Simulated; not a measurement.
`C[SiH2]C=O` + NH₃ → `N[SiH2]C=O` + CH₄  (ligand exchange at the Si–C bond)

Gas-phase electronic energies from the program, PBE0-D4/def2-TZVP geometries. CBS: MP2 limit from def2 TZ/QZ plus the TZ coupled-cluster correction, frozen cores. This one scheme is used for every species. Functionals use def2-TZVPP. One conformer a species, not always the lowest.

`C[SiH2]C=O`:

Cartesian coordinates in Å:
```
C 1.441 -0.043 -0.091
Si -0.333 -0.112 -0.647
C -1.493 0.185 0.861
O -1.064 0.377 1.972
H 1.629 -0.804 0.669
H 1.663 0.931 0.348
H 2.123 -0.211 -0.927
H -0.706 -1.433 -1.226
H -0.662 0.931 -1.658
H -2.599 0.179 0.700
```

NH₃:

```xyz
4

N    -0.189   -0.055   -0.201
H     0.347    0.779   -0.407
H    -0.630    0.090    0.699
H     0.472   -0.814   -0.090
```

`N[SiH2]C=O`:

Cartesian coordinates in Å:
```
N 0.954 0.401 -1.036
Si -0.154 -0.649 -0.291
C -0.788 0.375 1.208
O -0.312 1.456 1.460
H 1.606 0.149 -1.756
H 1.205 1.241 -0.540
H 0.405 -1.928 0.239
H -1.317 -1.019 -1.146
H -1.598 -0.026 1.862
```

CH₄:

Z-matrix (Å, degrees):
```
C
H 1 1.090
H 1 1.090 2 109.5
H 1 1.090 2 109.5 3 -120.0
H 1 1.090 2 109.5 3 120.0
```

```json
{"species": "`C[SiH2]C=O`", "r2SCANh energy (Eh)": "-444.46644"}
{"species": "NH₃", "r2SCANh energy (Eh)": "-56.54562"}
{"species": "`N[SiH2]C=O`", "r2SCANh energy (Eh)": "-460.53276"}
{"species": "CH₄", "r2SCANh energy (Eh)": "-40.49979"}
```

(1) Work out ΔE.

Largest T1 diagnostic among the species: 0.014.

## Answers

(1) ΔE = (-460.53276) + (-40.49979) − (-444.46644) − (-56.54562) = -0.02049 Eh = -12.9 kcal/mol. CCSD(T)/CBS gives -12.5 kcal/mol.

From BLYP to BHLYP (50 % exact exchange), in def2-TZVPP and without D4, ΔE moves by −1.4 kcal/mol. In def2-TZVPP, CCSD(T) changes the Hartree–Fock value by +2.6 kcal/mol (the triples alone add +0.3 kcal/mol) and MP2 changes it by +2.0 kcal/mol. Leaving LDA and LC-ωPBE aside and taking each functional with its dispersion term where it has one, the values, not all of them listed here, spread over 2.9 kcal/mol, from BHLYP-D4 to revPBE-D4. LDA lies −1.2 kcal/mol from PBE without D4.

Wall-clock times of runs on species here (4 to 10 atoms): revPBE-D4/def2-TZVPP single point (4 runs), 0.25 to 2.5 s each; PBE0-D4/def2-TZVPP single point (4 runs), 0.25 to 3.4 s each; BHLYP-D4/def2-TZVPP single point (4 runs), 0.25 to 3.6 s each; LC-wPBE/def2-TZVPP single point (3 runs), 0.75 to 3.1 s each; CCSD(T)/def2-TZVPP single point (4 runs), 0.55 s to 1.8 min each; PBE0-D4/def2-TZVP vibrational analysis (4 runs), 1.7 s to 2.4 min each. They ran on 2 threads of various AMD EPYC and Arm Neoverse processors (where recorded). Some hosts were shared, and the program was a development build.
